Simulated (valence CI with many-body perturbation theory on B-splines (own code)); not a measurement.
Results of a calculation; reference values are marked as such.
## Ladder of approximations for Lv⁶⁶⁺

Level of theory: relativistic CI+MBPT: four valence electrons over a frozen Dirac-Fock core [Kr] 4d10, a basis of 8 s, 8 p, 9 d, 9 f, 6 g, 3 h, 2 i functions for each j, with the one-electron correlation potential Σ1 (screened to all orders), the two-electron term Σ2, the three-electron term Σ3, Breit, model QED; selected single and double excitations, second order for the rest (own B-spline code, finite nucleus).

The last digits are not significant, and no measured levels were compared; by estimate large intervals hold to a few tenths of a per cent, small ones and those within an open d or f shell to about a per cent. Only levels of the ground parity were solved; by the run's estimate the other parity begins above the list, which can be wrong where configurations are misplaced. The start configuration was taken from a lighter ion of the sequence.

Each rung adds one term. CI alone is the Dirac-Coulomb CI over the frozen core; QED comes last and gives the full result, which names the levels. Energies are above (4f5/2^4) J=4 on the same rung, in eV.

Levels are named by their leading jj configuration (3d3/2^4 stands for four electrons in 3d with j = 3/2), which in mixed levels can hold well under half, so a name can repeat and another be missing. Letters in brackets count levels of one name in rising energy.

```tsv
Level	CI alone
(4f5/2^4) J=2	7.55
(4f5/2^4) J=0	25.13
(4f5/2^3 4f7/2) J=5 [a]	48.56
(4f5/2^3 4f7/2) J=4 [a]	52.65
(4f5/2^3 4f7/2) J=1 [a]	54.43
(4f5/2^3 4f7/2) J=6 [a]	56.75
(4f5/2^3 4f7/2) J=7	57.88
(4f5/2^3 4f7/2) J=8	58.75
(4f5/2^3 4f7/2) J=3 [a]	56.95
(4f5/2^3 4f7/2) J=2 [a]	57.47
(4f5/2^3 4f7/2) J=3 [b]	58.57
(4f5/2^3 4f7/2) J=2 [b]	60.95
(4f5/2^3 4f7/2) J=5 [b]	64.53
(4f5/2^3 4f7/2) J=4 [b]	69.05
(4f5/2^3 4f7/2) J=1 [b]	72.11
(4f5/2^3 4f7/2) J=6 [b]	77.66
```

Problem. What do these energies become with core correlation, Breit and QED?

Solution. (4f5/2^4) J=2 7.69 (+0.145); (4f5/2^4) J=0 25.35 (+0.219); (4f5/2^3 4f7/2) J=5 [a] 48.09 (-0.476); (4f5/2^3 4f7/2) J=4 [a] 52.24 (-0.407); (4f5/2^3 4f7/2) J=1 [a] 54.47 (+0.045); (4f5/2^3 4f7/2) J=6 [a] 55.33 (-1.417); (4f5/2^3 4f7/2) J=7 55.98 (-1.892); (4f5/2^3 4f7/2) J=8 56.42 (-2.324); (4f5/2^3 4f7/2) J=3 [a] 56.49 (-0.455); (4f5/2^3 4f7/2) J=2 [a] 57.10 (-0.367); (4f5/2^3 4f7/2) J=3 [b] 58.25 (-0.318); (4f5/2^3 4f7/2) J=2 [b] 60.41 (-0.533); (4f5/2^3 4f7/2) J=5 [b] 63.19 (-1.340); (4f5/2^3 4f7/2) J=4 [b] 67.89 (-1.156); (4f5/2^3 4f7/2) J=1 [b] 71.95 (-0.159); (4f5/2^3 4f7/2) J=6 [b] 75.80 (-1.857).

Problem. How does the ionisation energy move along the ladder, and which term matters most?

Solution. CI alone 4529.3, + Σ1 4533.4, + Σ2 4545.5, + Σ3 4545.5, + Breit 4542.3, + QED 4542.7 eV. The largest step is Σ2, 12.1 eV.

Timing: a run of the calculation behind this needed 4.7 min (wall time) on one thread of Intel Xeon Platinum 8375C (Ice Lake). The host was shared with other jobs, which can slow a run.
